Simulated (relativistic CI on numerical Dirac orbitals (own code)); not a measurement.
Level scheme of Sg⁴⁸⁺

Method of calculation: Dirac-Coulomb-Breit CI, orbitals from a KLI potential per configuration, QED by a radiative potential, unscaled Slater integrals (own radial code, finite nucleus).

Configurations in the expansion (outside the closed core [Ar] 3d10): 4s2 4p6 4d10 4f12, 4s2 4p6 4d9 4f13, 4s2 4p6 4d10 4f11 5s, 4s2 4p6 4d8 4f14, 4s2 4p6 4d10 4f10 5s2, 4s2 4p6 4d10 4f11 5p, 4s2 4p5 4d10 4f13, 4s2 4p6 4d10 4f10 5s 5p, 4s2 4p6 4d9 4f12 5s, 4s2 4p4 4d10 4f14, 4s 4p6 4d10 4f13, 4s2 4p6 4d8 4f13 5s, 4s2 4p6 4d10 4f11 5f, 4s2 4p6 4d10 4f11 6p, 4p6 4d10 4f14, 4s 4p6 4d9 4f14. Levels of other configurations are missing.

The lowest level is 4s2 4p6 4d10 4f12 3H_6, with 93 % of that term; Hund's rules for 4s2 4p6 4d10 4f12 give 3H with J = 6, in agreement.

| No. | Configuration | Term | J | E (eV) | % | Next component (%) | Lifetime (s) | jj configuration (%) |
| --- | --- | --- | --- | --- | --- | --- | --- | --- |
| 1 | 4s2 4p6 4d10 4f12 | 3H | 6 | 0.000 | 93 | 7 1I |  | 4f7/2^6 (99) |
| 2 | 4s2 4p6 4d10 4f12 | 3F | 4 | 1.891 | 60 | 36 1G | 1.46e+04 | 4f7/2^6 (100) |
| 3 | 4s2 4p6 4d10 4f12 | 1D | 2 | 9.375 | 53 | 28 3P | 5.70e+00 | 4f7/2^6 (99) |
| 4 | 4s2 4p6 4d10 4f12 | 3P | 0 | 21.507 | 58 | 42 1S | 1.66e-01 | 4f7/2^6 (98) |
| 5 | 4s2 4p6 4d10 4f12 | 3H | 5 | 26.949 | 100 |  | 3.85e-06 | 4f5/2^5 4f7/2^7 (100) |
| 6 | 4s2 4p6 4d10 4f12 | 1G | 4 | 29.400 | 38 | 36 3F | 9.15e-06 | 4f5/2^5 4f7/2^7 (100) |
| 7 | 4s2 4p6 4d10 4f12 | 3F | 3 | 30.080 | 100 |  | 4.89e-06 | 4f5/2^5 4f7/2^7 (100) |
| 8 | 4s2 4p6 4d10 4f12 | 3P | 2 | 36.720 | 57 | 39 3F | 6.71e-06 | 4f5/2^5 4f7/2^7 (97) |
| 9 | 4s2 4p6 4d10 4f12 | 1I | 6 | 38.358 | 93 | 7 3H | 1.64e-05 | 4f5/2^5 4f7/2^7 (99) |
| 10 | 4s2 4p6 4d10 4f12 | 3P | 1 | 41.244 | 100 |  | 6.73e-06 | 4f5/2^5 4f7/2^7 (100) |
| 11 | 4s2 4p6 4d10 4f12 | 3H | 4 | 56.039 | 70 | 26 1G | 2.73e-06 | 4f5/2^4 4f7/2^8 (100) |
| 12 | 4s2 4p6 4d10 4f12 | 1D | 2 | 62.490 | 44 | 42 3F | 2.58e-06 | 4f5/2^4 4f7/2^8 (98) |
| 13 | 4s2 4p6 4d10 4f12 | 1S | 0 | 78.108 | 58 | 42 3P | 1.69e-06 | 4f5/2^4 4f7/2^8 (98) |
| 14 | 4s2 4p6 4d10 4f11 5s | 5I° | 8 | 376.689 | 78 | 21 3K° |  | 4f7/2^5 5s (97) |
| 15 | 4s2 4p6 4d10 4f11 5s | 3I° | 7 | 379.459 | 56 | 19 5I° | 2.06e-07 | 4f7/2^5 5s (97) |
| 16 | 4s2 4p6 4d10 4f11 5s | 3G° | 5 | 382.744 | 46 | 36 5F° | 1.03e-07 | 4f7/2^5 5s (99) |
| 17 | 4s2 4p6 4d10 4f11 5s | 3F° | 4 | 384.299 | 25 | 24 1G° | 8.11e-08 | 4f7/2^5 5s (99) |
| 18 | 4s2 4p6 4d10 4f11 5s | 3H° | 6 | 385.025 | 49 | 40 5G° | 1.54e-07 | 4f7/2^5 5s (97) |
| 19 | 4s2 4p6 4d10 4f11 5s | 3G° | 5 | 386.819 | 27 | 27 1H° | 6.73e-08 | 4f7/2^5 5s (97) |
| 20 | 4s2 4p6 4d10 4f11 5s | 3P° | 2 | 386.931 | 39 | 23 3D° | 3.54e-08 | 4f7/2^5 5s (99) |
| 21 | 4s2 4p6 4d10 4f11 5s | 3D° | 1 | 387.671 | 40 | 24 1P° | 1.96e-08 | 4f7/2^5 5s (99) |
| 22 | 4s2 4p6 4d10 4f11 5s | 3D° | 3 | 393.650 | 61 | 15 5D° | 1.23e-07 | 4f7/2^5 5s (96) |
| 23 | 4s2 4p6 4d10 4f11 5s | 3D° | 2 | 394.648 | 35 | 33 1D° | 3.29e-07 | 4f7/2^5 5s (96) |
| 24 | 4s2 4p6 4d10 4f11 5s | 3F° | 4 | 397.249 | 49 | 20 5D° | 1.04e-07 | 4f7/2^5 5s (94) |
| 25 | 4s2 4p6 4d10 4f11 5s | 3F° | 3 | 398.544 | 27 | 26 1F° | 5.41e-08 | 4f7/2^5 5s (94) |
| 26 | 4s2 4p6 4d10 4f11 5s | 5I° | 7 | 403.860 | 72 | 21 3I° | 6.03e-07 | 4f5/2^5 4f7/2^6 5s (98) |
| 27 | 4s2 4p6 4d10 4f11 5s | 5I° | 6 | 405.026 | 50 | 40 3I° | 1.29e-06 | 4f5/2^5 4f7/2^6 5s (98) |
| 28 | 4s2 4p6 4d10 4f11 5s | 5F° | 5 | 409.321 | 38 | 27 3H° | 2.61e-07 | 4f5/2^5 4f7/2^6 5s (99) |
| 29 | 4s2 4p6 4d10 4f11 5s | 3H° | 4 | 409.582 | 32 | 28 5F° | 2.36e-07 | 4f5/2^5 4f7/2^6 5s (98) |
| 30 | 4s2 4p6 4d10 4f11 5s | 5G° | 6 | 410.509 | 38 | 35 3H° | 8.98e-07 | 4f5/2^5 4f7/2^6 5s (98) |

Energies count from the lowest computed level; ° marks odd parity; lifetimes are radiative, by E1, M1, E2, M2 decay to levels of this space only; some are left blank where a channel outside the calculation adds to the decay or the decay crosses a small, uncertain gap. Filled j subshells are mostly left out of the jj labels.

The mean weight of the leading LS term, summed over parents, in these 30 levels is 56 %, and that of the leading jj configuration (from the same eigenvectors) 98 %, so jj coupling describes them better and the LS labels are nominal.

At this charge energies of transitions that change n are usually good to better than 1 %, and those within a shell (Δn = 0) to a few per cent.

LS names give the leading component of a level, which can be under half, so a name can repeat, a term be missing and a line seem to break the LS rules.

The calculation behind this took 4.5 s of wall time on one thread (processor not recorded).
